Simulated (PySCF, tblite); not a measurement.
Isomers of C5H13OSi (doublet state). Level: GFN2-xTB in tblite, geometry and Hessian alike; calculated harmonic values, unscaled, isolated species. Against measured fundamentals such values can be off by several per cent, at times by over 20. Modes of hydrogen on silicon can be 10 to 20 % off. One conformer each. Open shells enter through the occupations alone, without spin polarisation, and single modes of such species can be off by tens of per cent.

Electronic energies: B3LYP/pcH-1 single points on the GFN2-xTB geometries (PySCF, gas phase).

| SMILES | electronic energy, lowest = 0 (kJ/mol) |
| --- | --- |
| [CH2]CO[SiH2]CCC | 36.4 |
| C[CH]O[SiH2]CCC | 0.0 |
| CCC(CC)O[SiH2] | 12.6 |

Task: How do GFN2-xTB zero-point energies change the relative energies?

Result: 
```csv
SMILES,ZPE (kJ/mol),of it from modes above 1550 cm⁻¹,electronic (kJ/mol),"with ZPE, lowest = 0 (kJ/mol)",lowest mode (cm⁻¹),rings
C[CH]O[SiH2]CCC,431.4,223.5,0.0,0.0,42,0
CCC(CC)O[SiH2],441.5,224.7,12.6,22.7,16,0
[CH2]CO[SiH2]CCC,428.3,223.0,36.4,33.3,39,0
```

The zero-point energies span 13.2 kJ/mol, from `[CH2]CO[SiH2]CCC` to `CCC(CC)O[SiH2]`. The order is unchanged.

Task: And how do the electronic energies of GFN2-xTB itself compare?

Result: `C[CH]O[SiH2]CCC` 52.8; `CCC(CC)O[SiH2]` 0.0; `[CH2]CO[SiH2]CCC` 101.4 kJ/mol, lowest = 0. Against the energies above, taken from the same isomer `C[CH]O[SiH2]CCC`, the largest difference is 65.4 kJ/mol.

Wall times with 20 atoms in the input: PySCF (3 runs), 65 s to 2 min each. They ran on one thread of AMD EPYC 9R45 or Arm Neoverse V2. The hosts were shared, so the times are rough.
